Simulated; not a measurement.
C3H10SSi can be A, `CC(C)S[SiH3]`, or B, `CCS[SiH2]C`.

Isolated molecules relaxed with PBE0-D4/def2-TZVP; ΔE leaves out vibrations. CBS: MP2 limit from def2 TZ/QZ plus the TZ coupled-cluster correction, frozen cores. DFT in def2-TZVPP. B3LYP here is the variant with VWN-RPA as its local correlation; programs differ in this. Each species was taken in one conformer, which may not be the lowest.

Task: Which is lower in electronic energy at CCSD(T)/CBS, and by how much? (An estimate is asked.)

Result: The calculation gave: B, by 8.9 kcal/mol.

Task: Give E(B) − E(A) in kcal/mol with B3LYP-D4, r2SCAN-D4, PBE0-D4, B3LYP, ωB97M-V, B2PLYP, MP2/def2-TZVPP. (An estimate is asked.)

Result: the program gave: B3LYP-D4 -9.5, r2SCAN-D4 -9.9, PBE0-D4 -9.6, B3LYP -10.2, ωB97M-V -9.6, B2PLYP -9.6, MP2/def2-TZVPP -8.6. None reverses the order clearly.

Largest T1 diagnostic: 0.010.

In def2-TZVPP, CCSD(T) changes the Hartree–Fock value by +1.0 kcal/mol (the triples alone add +0.2 kcal/mol) and MP2 changes it by +0.9 kcal/mol.

Wall times of runs on species here (15 atoms): PBE0-D4/def2-TZVPP single point (2 runs), 1.9 to 2.1 s each; PBE0-D4/def2-TZVP relaxation (2 runs), 18 to 26 s each. They ran on one NVIDIA H100 GPU, with 2 threads of AMD EPYC 7R13. The hosts and some GPUs were shared with other jobs. The program was a development build.
